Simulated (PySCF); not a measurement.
This PySCF input asks for the NMR shieldings of `InChI=1S/C5H12BBrO/c1-3-4-8-5-6(2)7/h3-5H2,1-2H3`; the geometry comes from GFN2-xTB.

```python
import basis_set_exchange as bse
import numpy as np
from pyscf import gto, dft
from pyscf.prop import nmr

atoms = """
C     3.269295    0.988430   -0.044513
C     1.759790    1.039820   -0.234581
C     1.081896   -0.235624    0.251644
O    -0.307567   -0.104644    0.053140
C    -1.050909   -1.231526    0.472986
B    -2.610630   -1.041863    0.260552
C    -3.238055    0.281677   -0.295259
Br   -3.712286   -2.480465    0.748433
H     3.724916    1.909536   -0.399037
H     3.519688    0.863143    1.006649
H     3.697444    0.156895   -0.599998
H     1.518239    1.178849   -1.289338
H     1.338975    1.882341    0.316243
H     1.462760   -1.108953   -0.303424
H     1.296845   -0.397522    1.321039
H    -0.836608   -1.438999    1.540121
H    -0.693740   -2.132848   -0.062831
H    -4.053818    0.105260   -0.996813
H    -3.673117    0.855787    0.526416
H    -2.498264    0.921386   -0.769609
"""
names = dict.fromkeys(["C", "O", "B", "Br", "H"], "pcSseg-1")
basis = {el: gto.basis.parse(bse.get_basis(n, elements=[el], fmt="nwchem")) for el, n in names.items()}
mol = gto.M(atom=atoms, basis=basis, charge=0, verbose=0)
mf = dft.RKS(mol, xc="PBE0")
mf.grids.level = 2
mf.grids.alignment = dft.numint.BLKSIZE   # the property module wants whole blocks of grid points
mf.conv_tol = 1e-9
mf.kernel()

calc = nmr.RKS(mf)   # GIAO
C = mf.mo_coeff
Co = C[:, mf.mo_occ > 0]
resp = mf.gen_response(singlet=True, hermi=2)
def vind(x):   # induced exchange potential for any number of trial vectors
    d = np.einsum("pi,xij,qj->xpq", C, 2 * x.reshape(-1, C.shape[1], Co.shape[1]), Co, optimize=True)
    return np.einsum("xpq,pi,qj->xij", resp(d - d.transpose(0, 2, 1)), C, Co, optimize=True).ravel()
mo1, _ = nmr.rhf.solve_mo1(calc, with_cphf=vind)
sigma = calc.kernel(mo1)
for i, s in enumerate(sigma):   # ppm
    w = np.linalg.eigvalsh((s + s.T) / 2)
    print("%2d %-2s iso %8.1f  s11 %8.1f  s22 %8.1f  s33 %8.1f" % (i, mol.atom_pure_symbol(i), w.mean(), *w))
```

Task: What are the results?

Result: 
```
 0 C  iso    175.3  s11    168.1  s22    169.3  s33    188.6
 1 C  iso    158.9  s11    143.1  s22    162.2  s33    171.3
 2 C  iso    106.0  s11     67.7  s22     90.1  s33    160.2
 3 O  iso    294.5  s11    249.6  s22    306.4  s33    327.4
 4 C  iso    108.1  s11     81.3  s22     83.5  s33    159.4
 5 B  iso     15.3  s11    -53.2  s22      0.4  s33     98.7
 6 C  iso    172.3  s11    148.1  s22    180.4  s33    188.4
 7 Br iso   2199.6  s11   1562.6  s22   2288.2  s33   2748.1
 8 H  iso     30.5  s11     25.9  s22     27.8  s33     37.8
 9 H  iso     30.9  s11     26.5  s22     29.1  s33     37.1
10 H  iso     30.9  s11     26.5  s22     29.1  s33     37.1
11 H  iso     29.9  s11     25.2  s22     30.1  s33     34.5
12 H  iso     30.0  s11     25.2  s22     30.2  s33     34.5
13 H  iso     28.3  s11     24.4  s22     28.6  s33     31.9
14 H  iso     28.4  s11     24.5  s22     28.6  s33     32.0
15 H  iso     27.8  s11     23.1  s22     27.2  s33     33.1
16 H  iso     27.8  s11     23.0  s22     27.1  s33     33.2
17 H  iso     30.6  s11     26.0  s22     29.9  s33     35.9
18 H  iso     30.8  s11     26.8  s22     29.0  s33     36.7
19 H  iso     29.5  s11     24.0  s22     29.7  s33     34.8
```

These numbers come from an equivalent density-fitted implementation of the same equations, which agrees with the script to about 0.01 ppm for H and up to a few tenths of a ppm for heavy atoms, so last digits may differ.

Relativistic effects, spin–orbit coupling among them, are left out; they matter for Br and for the light atoms bonded to it.

Size and cost of the density-fitted run: 220 basis functions, 86 s wall time on 1 thread of an Arm Neoverse N1, shared host; peak memory 1.1 GiB.
